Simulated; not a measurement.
Values are calculated unless marked as measured or tabulated.
Problem. Coulomb parameter of the 4f shell of the holmium ion Ho3+ in the model configuration [Xe] 4f9 6s1, as a second difference U = [E(n + 0.5) + E(n - 0.5) - 2 E(n)] / (0.5)^2 with all orbitals relaxed. "Bare": the charge of the atom changes with n. "Screened": the 6s shell takes up the change at fixed total charge, which measures U(4f,4f) + U(6s,6s) - 2 U(4f,6s). Level of theory: scalar-relativistic Kohn-Sham, PBEsol, spin-unpolarised, spherical densities, point nucleus (a radial shooting solver on a logarithmic mesh with Libxc functionals). Estimate both.

Solution. U(bare) = 20.783 eV, U(screened by 6s) = 8.718 eV, against the Slater integral F0(4f,4f) = 33.759 eV with frozen orbitals.

Cost: 5 timed runs behind this took 0.12 to 0.13 s of wall time each (median 0.12 s), on one thread (processor not recorded).
